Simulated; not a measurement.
Species: Ne4+. Configuration: [He] 2s2 2p2. All-electron calculation, scalar-relativistic Kohn-Sham, PBE, spin-polarised, spherical densities, point nucleus; open shells are filled with parallel spins first. Program: a radial shooting solver on a logarithmic mesh with Libxc functionals.

Normalised radial functions P(r) = r R(r), r in bohr:

```
   r/bohr * 1s up, o 3s up (the largest magnitude, 2.26, reaches the edge; | marks zero, & curves that meet)
  0.01397                             |o       *
  0.01575                             |o        *
  0.01761                             |o         *
   0.0197                             |o          *
  0.02204                             | o          *
  0.02484                             | o           *
  0.02779                             | o            *
  0.03108                             | o              *
  0.03477                             | o               *
   0.0392                             | o                *
  0.04384                             | o                  *
  0.04904                             |  o                  *
  0.05485                             |  o                   *
  0.06185                             |  o                    *
  0.06917                             |  o                     *
  0.07737                             |  o                      *
  0.08654                             |  o                       *
  0.09758                             |  o                       *
   0.1091                             |  o                       *
   0.1221                             | o                        *
   0.1365                             | o                       *
    0.154                             | o                      *
   0.1722                             |o                     *
   0.1926                             |o                   *
   0.2154                             o                  *
   0.2429                            o|                *
   0.2717                           o |             *
   0.3039                          o  |           *
   0.3399                         o   |        *
   0.3832                         o   |      *
   0.4286                        o    |    *
   0.4794                        o    |   *
   0.5363                        o    | *
   0.6046                        o    | *
   0.6763                         o   |*
   0.7564                          o  *
   0.8461                            o*
    0.954                             *o
    1.067                             *  o
    1.193                             *    o
    1.335                             *      o
    1.505                             *       o
    1.684                             *        o
    1.883                             *         o
    2.106                             *        o
    2.375                             *       o
    2.656                             *      o
    2.971                             *    o
    3.323                             *   o
    3.747                             *  o
    4.191                             * o
    4.687                             *o
    5.243                             &
    5.911                             &
    6.612                             &
```

1s up: eigenvalue -953.20 eV, 0 radial nodes, <r> = 0.158 bohr, 90 % of the charge inside 0.282 bohr. 3s up (empty): eigenvalue -42.091 eV, 2 radial nodes at r = 0.209, 0.925 bohr, <r> = 2.05 bohr, 90 % of the charge inside 2.99 bohr.

Cost: the calculation behind this took 0.11 s of wall time on one thread (processor not recorded).
